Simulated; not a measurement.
Species: SnH₂ (charge 0, singlet). SMILES: [SnH2]
Structure (B3LYP-D3(BJ)/def2-TZVP minimum search):
```
Sn
H 1 1.7807
H 1 1.7807 2 90.56
```
Charge 0, spin multiplicity 1.

Wanted: vertical triplet-singlet gap, E(triplet) - E(singlet), in eV. Set-up: open shells spin-unrestricted; LANL2DZ with its own core potentials from Na on; no dispersion term unless named; six Cartesian d functions in 6-31G* and its kin unless marked 5d; spin-orbit terms left out; each state is the SCF solution reached for its charge and spin; def2 sets with scalar-relativistic core potentials past Kr. First-principles rows: single points at B3LYP-D3(BJ) geometries. Levels can end on unlike triplets.

```json
[
 {"species": "charge 0, triplet", "coefficient": "+1", "E at B3LYP/6-31G* with LANL2DZ past Ar, Eh": "-4.47027", "E at PBE0/def2-TZVPD, Eh": "-215.40421"},
 {"species": "charge 0, singlet", "coefficient": "-1", "E at B3LYP/6-31G* with LANL2DZ past Ar, Eh": "-4.52395", "E at PBE0/def2-TZVPD, Eh": "-215.45819"}
]
```

 1 Eh = 27.2114 eV.

Question: Compute it at each level from the table.

Answer: 
- B3LYP/6-31G* with LANL2DZ past Ar: the sum of coefficient times E is 0.05368 Eh, or 1.461 eV. Result: 1.46 eV.
- PBE0/def2-TZVPD: the sum of coefficient times E is 0.05398 Eh, or 1.469 eV. Result: 1.47 eV.
